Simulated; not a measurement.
A set of 12 reactions (group exchange), with CCSD(T)/CBS values in kJ/mol:

```tsv
reaction	ΔE
`[AlH2][S][SnH3]` + `C=C[SiH3]` → `C=C[SiH2][AlH2]` + `[SH][SnH3]`	134.0
`N[C](=O)[SnH3]` + `C[SiH]1CO1` → `[SnH3][SiH]1CO1` + `CC(N)=O`	-24.5
`F[SiH](Cl)[NH][GeH3]` + `C#CCC` → `C#C[SiH](F)Cl` + `CC[NH][GeH3]`	101.8
`P[SiH]1CS1` + `[SH][SnH3]` → `[PH2][SnH2][SH]` + `C1[SiH2]S1`	-17.2
`OCCO[SiH3]` + `C=CCC` → `C=C([SiH3])CC` + `OCCO`	91.6
`F[CH]([SiH3])[AlH][SiH3]` + `C[CH2][AlH2]` → `C[CH]([AlH2])[AlH][SiH3]` + `FC[SiH3]`	-23.5
`[F][Ge]([F])([SiH3])[Cl]` + `C=C=CCl` → `[F][Ge]([F])([Cl])[Cl]` + `C=C=C[SiH3]`	-114.9
`O[SiH2]F` + `BOCN` → `BO[SiH](O)F` + CH₃NH₂	-159.2
`CBI` + `O/C=C\F` → `CB/C(F)=C\O` + HI	56.4
`BCBO` + `[GaH3]` → `[BH2][GaH2]` + `CBO`	21.9
`CS[SiH2][SiH3]` + `FC1=CC(F)C1` → `CS[SiH](F)[SiH3]` + `FC1C=CC1`	-197.4
`C#[C][GeH2][SbH2]` + `[NH2][GaH2]` → `C#[C][GeH2][GaH][NH2]` + `[SbH3]`	11.3
```

Calculated with an electronic-structure code (gas phase, PBE0-D4/def2-TZVP geometries, no zero-point term in ΔE). CCSD(T)/CBS is the MP2 limit (def2-TZVPP, def2-QZVPP) plus CCSD(T) − MP2 in def2-TZVPP, frozen cores. This one scheme is used for every species. Double bonds are as drawn, so ΔE can hold a change between cis and trans. DFT in def2-TZVPP. B3LYP here is the variant with VWN-RPA as its local correlation; programs differ in this. def2 core potentials past Kr. For Ga, Ge, I, Sb, Sn outer-core shells are correlated without core-valence functions, which leaves a few kJ/mol of doubt a bond. Scalar relativity is left out up to krypton. One conformer a species, not always the lowest.

Give the mean, mean absolute and largest difference (level minus CCSD(T)/CBS, kJ/mol) for: PBE-D4, r2SCAN-D4, PBE0-D4, B3LYP-D4, PBE, r2SCAN, PBE0, MP2/def2-TZVPP, SCS-MP2/def2-TZVPP, CCSD(T)/def2-TZVPP, SCS-MP2/def2-QZVPP, HF/CBS(def2), MP2/CBS(def2), CCSD/CBS(def2). (Best estimate.)

The program gave:
```json
{"level": "PBE-D4", "mean": "2.3", "mean absolute": "10.7", "largest": "25.4"}
{"level": "r2SCAN-D4", "mean": "1.3", "mean absolute": "4.4", "largest": "14.8"}
{"level": "PBE0-D4", "mean": "1.2", "mean absolute": "7.6", "largest": "20.3"}
{"level": "B3LYP-D4", "mean": "1.5", "mean absolute": "5.2", "largest": "-14.0"}
{"level": "PBE", "mean": "2.5", "mean absolute": "10.7", "largest": "25.9"}
{"level": "r2SCAN", "mean": "1.5", "mean absolute": "4.3", "largest": "14.9"}
{"level": "PBE0", "mean": "1.4", "mean absolute": "7.4", "largest": "20.6"}
{"level": "MP2/def2-TZVPP", "mean": "0.8", "mean absolute": "4.1", "largest": "-13.9"}
{"level": "SCS-MP2/def2-TZVPP", "mean": "0.8", "mean absolute": "3.2", "largest": "-10.9"}
{"level": "CCSD(T)/def2-TZVPP", "mean": "-0.1", "mean absolute": "3.4", "largest": "6.9"}
{"level": "SCS-MP2/def2-QZVPP", "mean": "0.8", "mean absolute": "3.8", "largest": "-8.8"}
{"level": "HF/CBS(def2)", "mean": "0.3", "mean absolute": "8.0", "largest": "26.2"}
{"level": "MP2/CBS(def2)", "mean": "0.9", "mean absolute": "5.4", "largest": "11.3"}
{"level": "CCSD/CBS(def2)", "mean": "-0.5", "mean absolute": "1.7", "largest": "3.9"}
```

The largest T1 diagnostic in the set is 0.016, for `N[C](=O)[SnH3]` (customary mark 0.02).

CCSD(T)/CBS is a level of theory with its own doubt, and the functionals carry their triple-zeta basis error, so these figures describe this set and don't rank the functionals.

Wall-clock times of runs on species here (2 to 15 atoms): PBE-D4/def2-TZVPP single point (47 runs), 0.4 to 6.5 s each on 2 to 4 threads, plus one NVIDIA H100 GPU for one of the runs; B3LYP-D4/def2-TZVPP single point (47 runs), 0.4 to 12 s each on 2 to 4 threads, plus one NVIDIA H100 GPU for one of the runs; r2SCAN-D4/def2-TZVPP single point (47 runs), 0.7 to 11 s each on 2 to 4 threads, plus one NVIDIA H100 GPU for one of the runs; CCSD(T)/def2-QZVPP single point (5 runs), 2.6 to 34 s each on 2 to 4 threads, plus one NVIDIA H100 GPU for one of the runs; PBE0-D4/def2-TZVP relaxation (47 runs), 1.9 s to 2.2 min each on 2 to 4 threads, plus one NVIDIA H100 GPU for 2 of the runs; PBE0-D4/def2-TZVP vibrational analysis (37 runs), 3.5 s to 3.6 min each on 2 to 4 threads, plus one NVIDIA H100 GPU for one of the runs. They ran on various AMD EPYC, Arm Neoverse and Intel Xeon processors (where recorded). Some hosts and some GPUs were shared, and the program was a development build.
